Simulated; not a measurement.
Two structures of C$_{2}$H$_{9}$BO, singlet, reached by relaxing down either side of one saddle point (PBE0-D4/def2-TZVP). Energies are electronic, without zero-point energy. Program: an electronic-structure code. Basis: def2-TZVPP and def2-QZVPP. Cores are frozen in the correlated methods. Extrapolation: Hartree–Fock as exp(−7.88 √X), correlation as X^−2.97. First:

```
13
angstrom
B -0.1129 -0.3010 0.7570
C -0.9839 0.8498 1.4320
H -0.6301 -1.3922 0.6703
H 1.0545 -0.3475 1.0993
H 0.3006 1.0534 -0.8729
O -0.0044 0.1392 -0.8493
C 0.8511 -0.6891 -1.6434
H -1.0875 0.6324 2.5002
H -1.9982 0.9236 1.0264
H -0.5260 1.8466 1.3763
H 1.8586 -0.7046 -1.2247
H 0.8534 -0.3229 -2.6702
H 0.4247 -1.6879 -1.6007
```

Second:

```
13
angstrom
B -0.0959 -1.6415 0.3372
C -0.9252 1.6403 1.0462
H -1.0909 -2.1947 0.7058
H 0.8509 -1.4539 1.0558
H -1.3701 1.3216 0.1041
O -0.0664 -1.2330 -0.9377
C 1.0450 -0.5534 -1.4845
H -1.1941 0.9335 1.8312
H -1.2967 2.6303 1.3092
H 0.1597 1.6757 0.9465
H 1.8511 -0.4571 -0.7516
H 0.7276 0.4398 -1.8087
H 1.4048 -1.1077 -2.3533
```

Problem. Which bonds change from the first to the second?

Solution. CH₅B ([BH2][CH3]) + CH₄O ([CH3][OH]) → CH₅BO ([BH2][O][CH3]) + CH₄; bonds formed: C2–H5; dative contacts that become bonds: B1–O6; bonds broken: B1–C2, H5–O6.

Problem. Give the saddle point's structure and its height above each. (Judge from chemistry; the value comes from the calculation.)

Solution. The calculation gives: 125.4 kJ/mol above the first and 219.3 kJ/mol above the second (CCSD(T) at an estimated basis limit (MP2 extrapolated from triple and quadruple zeta, plus CCSD(T) − MP2 in triple zeta)).
B1  (-0.390, -0.686, 0.585)
C2  (-0.691, 0.992, 1.103)
H3  (-1.362, -1.326, 0.871)
H4  (0.672, -1.015, 1.038)
H5  (-0.523, 0.503, -0.174)
O6  (-0.325, -0.446, -0.956)
C7  (0.970, -0.459, -1.523)
H8  (-0.734, 0.637, 2.135)
H9  (-1.656, 1.462, 0.894)
H10  (0.109, 1.735, 1.059)
H11  (1.647, 0.225, -0.999)
H12  (0.893, -0.156, -2.569)
H13  (1.388, -1.467, -1.465)
(Å)

The T1 diagnostic stays at or below 0.013.

The step is the kind of ligand exchange by which a precursor binds to a hydroxyl group, or is hydrolysed, in atomic layer deposition of oxides.

Labels in which every atom is bracketed show which atoms are joined, not bond orders.

For scale, one of the runs: CCSD(T)/def2-TZVPP, 250 basis functions, launched by `dft run in.yaml --threads 4 --pin off --events-out ev --progress --plain --max-ram 9574MiB`. The run took 39 s on 4 CPU threads of an Intel Xeon 6975P-C (shared host), with 6.2 GiB of host memory at its peak.
